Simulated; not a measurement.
A structure relaxed at PBE-D4/def2-SVP, charge 0, singlet:

```xyz
33

Pt   -0.7327    0.5437    0.8346
P     1.2951    0.9918   -0.1703
C     1.2897    2.3005   -1.4731
C     2.7779    1.4342    0.8310
C     1.8492   -0.5410   -1.1001
C     0.6380   -1.2654   -1.7026
P    -0.7395   -1.3835   -0.4345
C    -0.3633   -2.9559    0.4575
C    -2.2127   -1.8410   -1.4422
H     2.2791    2.4126   -1.9631
H     0.9967    3.2604   -1.0038
H     0.5230    2.0507   -2.2326
H     3.6861    1.5630    0.2070
H     2.9514    0.6418    1.5851
H     2.5663    2.3778    1.3717
H     2.3551   -1.1879   -0.3511
H     2.6057   -0.2854   -1.8726
H     0.9069   -2.2702   -2.0931
H     0.2224   -0.6856   -2.5550
H    -0.3165   -3.8288   -0.2262
H     0.6015   -2.8473    0.9909
H    -1.1504   -3.1228    1.2192
H    -2.0509   -2.7630   -2.0375
H    -3.0685   -1.9907   -0.7544
H    -2.4626   -0.9991   -2.1171
C    -2.6165    0.1278    1.6864
H    -3.4124    0.4402    0.9720
H    -2.7757    0.6905    2.6291
H    -2.7718   -0.9524    1.9067
C    -0.7077    2.2818    2.0234
H    -0.5505    1.9833    3.0842
H    -1.6908    2.7967    1.9676
H     0.0786    3.0232    1.7626
```

(1) Give its formula, name or SMILES.

(2) Summarise the bond lengths by kind (pairs closer than 1.2 times the sum of covalent radii, bridged metal pairs left out).

Answers

(1) Pt(dmpe)Me2 (C₈H₂₂P₂Pt).

(2) 6 × C–P 1.84 to 1.88 Å; 2 × C–Pt 2.11 Å; 2 × P–Pt 2.31 Å; 1 × C–C 1.53 Å; 22 × C–H 1.11 Å. The metal has 4 neighbours: P 2.31 Å, P 2.31 Å, C 2.11 Å, C 2.11 Å.

In the def2 sets Pt takes a core potential; there is no spin–orbit coupling.

Cost: the PBE-D4/def2-SVP relaxation behind this (33 atoms in its input) took 38 s on 6 threads of Intel Xeon at 2.7 GHz. Launch command: `dft run in.yaml --threads 6 --pin off --events-out ev --progress --plain --max-ram 7833MiB`. The host was shared, so the time is rough. The program was a development build.
